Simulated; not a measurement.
Question: The mean radii <r> (bohr) of the occupied orbitals of an atom or ion are listed with their occupations. Method: Dirac Kohn-Sham, LB94 model potential, spin-unpolarised, spherical densities, finite nucleus; Fermi nuclear charge, rms radius of each element as measured or else 0.836 A^(1/3) + 0.57 fm; computed with a radial shooting solver on a logarithmic mesh with Libxc functionals.

orbital  occ.      <r>
1s1/2       2  0.01300
2s1/2       2  0.05357
2p1/2       2  0.04309
2p3/2       4  0.05367
3s1/2       2   0.1375
3p1/2       2   0.1285
3p3/2       4   0.1462
3d3/2       4   0.1253
3d5/2       6   0.1305

Name the element and its charge. Open shells, if any, fill j = l - 1/2 first.

Answer: Z = 95, americium, charge +67: Am67+ in [Ar] 3d10. The 1s radius gives Z: for a bare nucleus <r> = (2 gamma + 1)/(2Z) with gamma = sqrt(1 - (Z/c)^2), 0.01285 bohr for Z = 95, and screening makes it slightly larger (0.01300 here). The occupations add up to 28, and the charge is Z minus that.

Timing: the calculation behind this took 0.06 s of wall time on one thread (processor not recorded).
